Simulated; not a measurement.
Task: Fr23+, 64 electrons, occupied as [Kr] 4d10 4f14 5s2 5p2. All-electron calculation, non-relativistic Kohn-Sham, PBE, spin-polarised, spherical densities, point nucleus; open shells are filled with parallel spins first (spin-orbit coupling, left out, can overturn this in heavy ions); relativity is left out, which matters for an element this heavy. Program: a radial shooting solver on a logarithmic mesh with Libxc functionals. Some entries of the table are withheld. Estimate them.

orbital,occ.,eigenvalue (eV),<1/r> (bohr^-1),<r> (bohr)
1s up,1,-89968.63,86.44,0.01739
1s down,1,-89968.14,86.45,0.01739
2s up,1,-15855.24,20.45,0.07292
2s down,1,-15854.99,20.45,0.07292
2p up,3,-15327.36,20.49,0.06154
2p down,3,-15326.94,20.49,0.06154
3s up,1,-4304.454,8.011,0.1823
3s down,1,-4304.162,8.011,0.1823
3p up,3,-4049.741,7.973,0.1731
3p down,3,-4049.373,7.973,0.1731
3d up,5,-3574.741,7.918,0.1504
3d down,5,-3574.380,7.918,0.1504
4s up,1,-1428.871,3.604,0.3912
4s down,1,-1428.186,3.605,0.3910
4p up,3,-1313.619,3.527,0.3914
4p down,3,-1312.877,3.528,0.3912
4d up,5,-1099.789,3.374,0.3892
4d down,5,-1098.988,3.376,0.3888
4f up,7,-806.1411,3.129,0.3785
4f down,7,-805.2842,3.133,0.3778
5s up,1,-657.3937,(1),0.7609
5s down,1,-652.6471,(2),0.7606
5p up,2,-609.9391,1.734,0.7816
5p down,0,-605.1929,1.735,0.7817
5d up,0,-524.9807,1.613,0.8259
5d down,0,-520.3455,1.612,0.8269
6s up,0,(3),1.086,1.264
6s down,0,(4),1.085,1.266

Result: 
(1) 5s up <1/r> (bohr^-1): 1.795
(2) 5s down <1/r> (bohr^-1): 1.798
(3) 6s up eigenvalue (eV): -382.3334
(4) 6s down eigenvalue (eV): -379.8817

Time and hardware: the calculation behind this needed 0.23 s of wall time on one thread (processor not recorded).
